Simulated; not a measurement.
Computed with an electronic-structure code on PBE0-D4/def2-TZVP structures; ΔE is electronic, products minus reactants. CBS: MP2 limit from def2 TZ/QZ plus the TZ coupled-cluster correction, frozen cores. DFT in def2-TZVPP. One conformer a species, not always the lowest.

`OC(O)(F)N[SiH3]` + `OCF` → `FCO[SiH3]` + `NC(O)(O)F`  (ligand exchange at the Si–N bond)

**Question.** Is it downhill or uphill in electronic energy at CCSD(T)/CBS, and by how much? (Best estimate.)

**Answer.** The calculation gave: Downhill: ΔE = -9.4 kcal/mol.

**Question.** What do these levels give: r2SCAN-D4, B2PLYP, CCSD/def2-TZVPP, HF/def2-QZVPP, MP2/def2-QZVPP, MP2/CBS(def2)? (An estimate is asked.)

**Answer.** The calculation gave: r2SCAN-D4 -9.6, B2PLYP -10.2, CCSD/def2-TZVPP -9.8, HF/def2-QZVPP -12.2, MP2/def2-QZVPP -9.2, MP2/CBS(def2) -9.2 kcal/mol.

Largest T1 diagnostic among the species: 0.012.

The D4 term adds +0.9 kcal/mol with B3LYP and +0.5 kcal/mol with PBE0; it sums over pairs of atoms, weighted by their polarisabilities, and B3LYP, whose exchange is more repulsive, gets the larger term. In def2-TZVPP, CCSD(T) changes the Hartree–Fock value by +2.7 kcal/mol (the triples alone add +0.3 kcal/mol) and MP2 changes it by +2.9 kcal/mol.

B3LYP here is the variant with VWN-RPA as its local correlation; programs differ in this.

Wall times of runs on species here (6 to 12 atoms): PBE0-D4/def2-TZVPP single point (4 runs), 0.9 to 3.8 s each on 2 to 4 threads; PBE0-D4/def2-TZVP vibrational analysis (3 runs), 24 s to 2 min each on 2 threads. They ran on AMD EPYC 7B13 or Arm Neoverse V1 (where recorded). Some hosts were shared, so the times are rough. The program was a development build.
